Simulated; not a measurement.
Polarisabilities and homonuclear dispersion coefficients (atomic units). Method: scalar-relativistic Kohn-Sham, LDA (Slater exchange, VWN5 correlation), spin-polarised, spherical densities, finite nucleus; open shells are filled with parallel spins first (spin-orbit coupling, left out, can overturn this in heavy ions); Fermi nuclear charge, rms radius of each element as measured or else 0.836 A^(1/3) + 0.57 fm; computed with a radial shooting solver on a logarithmic mesh with Libxc functionals. Response by self-consistent Sternheimer equations with the Hartree and adiabatic LDA kernel, the relativistic mass of each level held fixed and spin-orbit coupling left out. For heavy and open-shell atoms this level of theory can miss by tens of per cent. "Uncoupled" leaves out the induced potential. Quadrupole and octupole values are given only where no p, d or f shell is open.

species  configuration  alpha1 (bohr^3)  alpha1, uncoupled  alpha2 (bohr^5)  alpha3 (bohr^7)     C6     C8
Am+       [Rn] 5f7 7s1            56.28              104.4                -                -      -      -
Mo2+          [Kr] 4d4            10.51              14.74                -                -  56.32      -
Ar+       [Ne] 3s2 3p5            7.091              11.08                -                -  32.05      -
Yb2+         [Xe] 4f14            7.762              19.69            19.38            244.4  37.16  524.0
Tc+       [Kr] 4d5 5s1            32.69              52.69                -                -  241.4      -
Pm3+          [Xe] 4f4            6.663              12.27                -                -  38.96      -

Run times: 6 timed runs behind this needed 0.55 to 6.4 s of wall time each (median 1.4 s), on one thread (processor not recorded).
